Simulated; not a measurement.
The numbers below are computed, except where a source is named.
Species: Lr XVII. Configuration: [Hg] 5f7. Code: a radial shooting solver on a logarithmic mesh with Libxc functionals. Model: Dirac Kohn-Sham, BLYP, spin-unpolarised, spherical densities, finite nucleus; open shells fill j = l - 1/2 first; Fermi nuclear charge, rms radius 5.95 fm (estimated from 0.836 A^(1/3) + 0.57 fm).

Unscreened Slater integrals over Kohn-Sham orbitals (eV). Large and small components are both included.

integral,value
"F0(5f7/2,5f7/2)",30.544
"F2(5f7/2,5f7/2)",15.867
"F4(5f7/2,5f7/2)",10.692
"F6(5f7/2,5f7/2)",7.9896
"F0(5f7/2,5f5/2)",30.768
"F2(5f7/2,5f5/2)",15.968
"F4(5f7/2,5f5/2)",10.757
"G2(5f7/2,5f5/2)",15.931
"G4(5f7/2,5f5/2)",10.735
"G6(5f7/2,5f5/2)",8.0217
"F0(5f7/2,6s1/2)",26.148
"G3(5f7/2,6s1/2)",6.8918
"F0(5f7/2,5d5/2)",32.745
"F2(5f7/2,5d5/2)",16.841
"F4(5f7/2,5d5/2)",11.336
"G1(5f7/2,5d5/2)",20.877
"G3(5f7/2,5d5/2)",13.217
"G5(5f7/2,5d5/2)",9.5639
"F0(5f5/2,5f5/2)",30.998
"F2(5f5/2,5f5/2)",16.081
"F4(5f5/2,5f5/2)",10.832
"F0(5f5/2,6s1/2)",26.265
"G3(5f5/2,6s1/2)",6.6963
"F0(5f5/2,5d5/2)",33.032
"F2(5f5/2,5d5/2)",17.038
"F4(5f5/2,5d5/2)",11.488
"G1(5f5/2,5d5/2)",21.144
"G3(5f5/2,5d5/2)",13.401
"G5(5f5/2,5d5/2)",9.6996
"F0(6s1/2,6s1/2)",23.785
"F0(6s1/2,5d5/2)",27.308
"G2(6s1/2,5d5/2)",5.1356
"F0(5d5/2,5d5/2)",35.608
"F2(5d5/2,5d5/2)",18.881
"F4(5d5/2,5d5/2)",12.971

The run behind this took 0.19 s on one thread (processor not recorded).
